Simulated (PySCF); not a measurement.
**Peak assignment**

Molfile (atoms numbered from 1):
```
C4H10Si2
     RDKit          3D

 16 15  0  0  0  0  0  0  0  0999 V2000
    3.1648    0.0019    0.3223 C   0  0  0  0  0  0  0  0  0  0  0  0
    1.7364   -0.0135    0.0777 C   0  0  0  0  0  0  0  0  0  0  0  0
    0.5564   -0.0325   -0.1398 C   0  0  0  0  0  0  0  0  0  0  0  0
   -0.8675   -0.0385   -0.3725 C   0  0  0  0  0  0  0  0  0  0  0  0
   -1.6434   -1.5892    0.4314 Si  0  0  0  0  0  4  0  0  0  0  0  0
   -1.6116    1.6154    0.2296 Si  0  0  0  0  0  4  0  0  0  0  0  0
    3.5624   -1.0136    0.3048 H   0  0  0  0  0  0  0  0  0  0  0  0
    3.3725    0.4436    1.2973 H   0  0  0  0  0  0  0  0  0  0  0  0
    3.6703    0.5907   -0.4439 H   0  0  0  0  0  0  0  0  0  0  0  0
   -1.0321   -0.1051   -1.4542 H   0  0  0  0  0  0  0  0  0  0  0  0
   -1.0068   -2.7852   -0.1263 H   0  0  0  0  0  0  0  0  0  0  0  0
   -3.0765   -1.6091    0.1262 H   0  0  0  0  0  0  0  0  0  0  0  0
   -1.4362   -1.5553    1.8797 H   0  0  0  0  0  0  0  0  0  0  0  0
   -3.0429    1.6269   -0.0844 H   0  0  0  0  0  0  0  0  0  0  0  0
   -0.9495    2.7238   -0.4632 H   0  0  0  0  0  0  0  0  0  0  0  0
   -1.4038    1.7486    1.6714 H   0  0  0  0  0  0  0  0  0  0  0  0
  1  2  1  0
  2  3  3  0
  3  4  1  0
  4  5  1  0
  4  6  1  0
  1  7  1  0
  1  8  1  0
  1  9  1  0
  4 10  1  0
  5 11  1  0
  5 12  1  0
  5 13  1  0
  6 14  1  0
  6 15  1  0
  6 16  1  0
M  END
```

[PySCF 2.14: shielding tensors at PBE0/pcSseg-1 (GIAO); geometry from GFN2-xTB; fast rotation and ring inversion assumed for equivalent nuclei; one computed conformer; no solvent model; non-relativistic]

Referencing at the same level of theory: TMS for 13C (186.93 ppm) and 1H (31.72 ppm).

(1) Assign these signals to the numbered atoms. 13C{1H} NMR (computed): δ 83.3 (C), 80.9 (C), 5.1 (CH3), -6.5 (CH).

(2) Assign these signals to the numbered atoms. 1H NMR (400 MHz, computed): δ 4.04 (d, 6H), 1.99 (s, 3H), 1.42 (sept, 1H).

Results:

(1) 
| δ (ppm) | atoms | environment | reason |
| --- | --- | --- | --- |
| 83.3 | C3 | alkyne carbon | the triple bond shields along its axis, which puts it between sp3 and sp2 carbons |
| 80.9 | C2 | alkyne carbon | – |
| 5.1 | C1 | propargylic methyl carbon | a saturated carbon with 1 carbon neighbour and no heteroatom attached |
| -6.5 | C4 | propargylic sp3 CH bonded to 2 Si | an electropositive neighbour leaves it electron-rich and shielded |

(2) 
4.04 → H11/H12/H13/H14/H15/H16, hydrogen on a silicon bonded to C
1.99 → H7/H8/H9, hydrogen on a propargylic methyl carbon
1.42 → H10, hydrogen on a propargylic sp3 CH bonded to 2 Si

Shifts are as computed. Against solution values, carbons near 30 ppm lie about +3 ppm off and those near 130 ppm about +5 ppm. Of 1211 compounds with measured shifts, 218 miss one by over three times the rms of a fit or turn the order of signals round; such compounds aren't used in these exercises. No couplings were computed; multiplicities are counted from neighbouring protons, with m where these are inequivalent, close in shift, in a saturated or five-membered ring or joined by F or P, and br s for small geminal =CH2 splittings.

Timing: the PBE0/pcSseg-1 NMR shielding run behind this (16 atoms in its input) took 18 s of wall time on one thread (processor not recorded).
